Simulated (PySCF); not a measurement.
A species of formula C4H3NO3 has this rotational fingerprint, computed with PySCF, PBE0-D3(BJ)/def2-SVP geometry optimisation, gas phase:

* Rotational constants: A = 5494, B = 1755, C = 1330 MHz
* Dipole components: |μa| = 4.80 D, |μb| = 0.77 D, |μc| = 0.00 D
* Inertial defect: -0.01 u·Å²
* κ: -0.80

**Question.** Which candidate fits, each taken in the one conformer that was computed?
A. `O=[N+]([O-])c1ccco1`
B. `[O:1]=[CH:2][O:3][c:4]1[cH:5][n:6][o:7][cH:8]1` with O1–C2–O3–C4 0°, C2–O3–C4–C5 180°

**Answer.** A. It is O=[N+]([O-])c1ccco1, an asymmetric top, point group Cs. The candidates at the same level (rigid rotor, commonest isotopes):

| SMILES | A (MHz) | B (MHz) | C (MHz) | μa (D) | μb (D) | μc (D) | Δ (u·Å²) | point group | rotor |
| --- | --- | --- | --- | --- | --- | --- | --- | --- | --- |
| O=COc1cnoc1 | 6115 | 1537 | 1228 | 2.33 | 1.78 | 0.00 | 0.00 | Cs | asymmetric top |
| O=[N+]([O-])c1ccco1 | 5494 | 1755 | 1330 | 4.80 | 0.77 | 0.00 | -0.01 | Cs | asymmetric top |

`O=COc1cnoc1` has B 12 % too low. In the right answer the mirror of this Cs structure is the ab plane, so μc vanishes by symmetry (the 0.01 D computed is a residue). No structure here is proved a minimum.

Cost: of two timed runs behind this (PBE0-D3(BJ)/def2-SVP geometry optimisation; inputs of 11 atoms), the shorter took 68 s of wall time and the longer 80 s, on one thread of AMD EPYC 7R43 (where recorded). Some hosts were shared, so the times are rough.
